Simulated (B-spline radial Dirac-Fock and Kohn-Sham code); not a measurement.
# X-ray lines that fill the 2s vacancy in No⁶⁺

System: No⁶⁺, configuration 1s2 2s2 2p6 3s2 3p6 3d10 4s2 4p6 4d10 4f14 5s2 5p6 5d10 5f10 6s2 6p6.

Input file task.json (cfg lists n, l and occupation; rrms is the nuclear radius in fm):

```json
{"items": [{
  "Z": 102,
  "q": 6,
  "cfg": [[1, 0, 2], [2, 0, 2], [2, 1, 6], [3, 0, 2], [3, 1, 6], [3, 2, 10], [4, 0, 2], [4, 1, 6], [4, 2, 10], [4, 3, 14], [5, 0, 2], [5, 1, 6], [5, 2, 10], [5, 3, 10], [6, 0, 2], [6, 1, 6]],
  "A": 259,
  "rrms": 5.8989,
  "do": ["binding", "quiet", "decay"],
  "holes": ["K", "L1", "L2", "L3", "M1", "M2", "M3", "M4", "M5", "N1", "N2", "N3", "N4", "N5", "N6", "N7"]
}]}
```

Run with: `python xray_run.py task.json out`

Model: independent-particle rates on relativistic LDA orbitals of the hole state (multipoles up to L = 3, Coulomb Auger matrix elements, transition energies from Dirac-Fock). Program: a radial atomic solver.

```
 line  multipole  energy (eV)  width (meV)  share (%)
L1-L3         E1       7380.5          418       9.88
L1-M2         E1      21990.8         1550       36.6
L1-M3         E1      23517.5          977       23.1
L1-M4         E2      24199.1         88.9       2.10
L1-M5         E2      24484.6          131       3.10
L1-N2         E1      27334.8          429       10.1
L1-N3         E1      27756.5          333       7.87
L1-N4         E2      28081.4         16.4      0.387
L1-N5         E2      28155.4         26.5      0.625
L1-N7         E3      28605.0        0.511     0.0121
L1-O2         E1      28826.4          117       2.76
L1-O3         E1      28936.4         93.1       2.20
L1-O4         E2      29068.6         3.48     0.0822
L1-O5         E2      29085.2         5.70      0.135
L1-P2         E1      29208.0         24.1      0.570
L1-P3         E1      29230.6         18.7      0.441
```

The listed lines hold 100.0 % of the radiative rate. The radiative width is 4.23 eV in the length form and 4.27 eV in the velocity form; the two differ because the transition energies are not eigenvalue differences of the potential that gave the orbitals.

Values without a named source are computed, but for edge energies of neutral atoms, which are taken from tables.
